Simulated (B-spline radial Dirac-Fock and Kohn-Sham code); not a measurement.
Core and valence levels of Md

System: neutral mendelevium, 1s2 2s2 2p6 3s2 3p6 3d10 4s2 4p6 4d10 4f14 5s2 5p6 5d10 5f13 6s2 6p6 6d2 (not the ground configuration); nuclear rms radius 5.8921 fm (A = 258).

Model: multi-electron Dirac-Fock with separately optimised hole states, Breit and Lamb-shift corrections added in first order. Program: a radial B-spline solver. No correlation. Energies are counted from the vacuum level. Subshells whose hole state is unreliable or did not converge are left out.

All terms are in eV, carry their sign (relaxation lowers the binding energy) and add up to the binding energy; ⟨r⟩ is the mean radius of the orbital in the initial state.

```
subshell  −ε (Koopmans)  relaxation    Gaunt  retardation      QED  binding energy  ⟨r⟩ (bohr)
       K       146672.3     -119.96  -741.17        72.26  -358.96        145524.5       0.012
      L1        28624.7      -74.10   -95.20         7.72   -63.34         28399.7       0.049
      L2        27674.7      -80.71  -158.91        13.74    -8.22         27440.6       0.039
      L3        21510.5      -72.45   -94.97        23.92    -8.98         21358.0       0.050
      M1         7527.1      -45.20   -19.78         1.70   -14.83          7449.0       0.127
      M2         7091.2      -47.09   -32.51         2.23    -2.40          7011.5       0.119
      M3         5623.9      -42.49   -18.88         5.02    -2.54          5565.0       0.139
      M4         4952.7      -46.61   -14.41         1.48     0.91          4894.1       0.120
      M5         4674.9      -45.19   -10.21         1.61     0.25          4621.4       0.126
      N1         2065.9      -24.87    -4.87         0.43    -4.09          2032.5       0.274
      N2         1862.1      -25.16    -8.05         0.52    -0.59          1828.8       0.271
      N3         1457.5      -22.71    -4.20         1.26    -0.65          1431.2       0.309
      N4         1137.7      -23.20    -2.60         0.22     0.26          1112.4       0.303
      N5         1065.9      -22.51    -1.56         0.27     0.09          1042.2       0.314
      O1          493.2      -13.25    -1.19         0.10    -1.10           477.8       0.561
      O2          406.7      -12.88    -1.91         0.11    -0.14           391.9       0.578
      O3          302.1      -11.29    -0.89         0.30    -0.15           290.1       0.656
      O4          173.7      -10.30    -0.39         0.03     0.06           163.1       0.719
      O5          157.8       -9.81    -0.16         0.04     0.03           147.8       0.747
    O6,7          13.67       -6.84     0.13        -0.03     0.03            6.97       1.090
      P1          74.11       -5.21    -0.22         0.02    -0.23           68.47       1.254
      P2          46.10       -4.61    -0.30         0.01    -0.03           41.18       1.385
      P3          28.78       -3.57    -0.10         0.04    -0.02           25.13       1.674
    P4,5           2.61       -0.54     0.00         0.00     0.00            2.07       4.698
```

For the deepest level, K (1s), the Breit terms make up -0.460 % of the binding energy, QED -0.247 % and orbital relaxation -0.082 %.

Spin-orbit splittings: 2p 6082.6 eV, 3p 1446.4 eV, 3d 272.7 eV, 4p 397.6 eV, 4d 70.22 eV, 5p 101.8 eV, 5d 15.28 eV.

Values without a named source are computed, but for edge energies of neutral atoms, which are taken from tables.
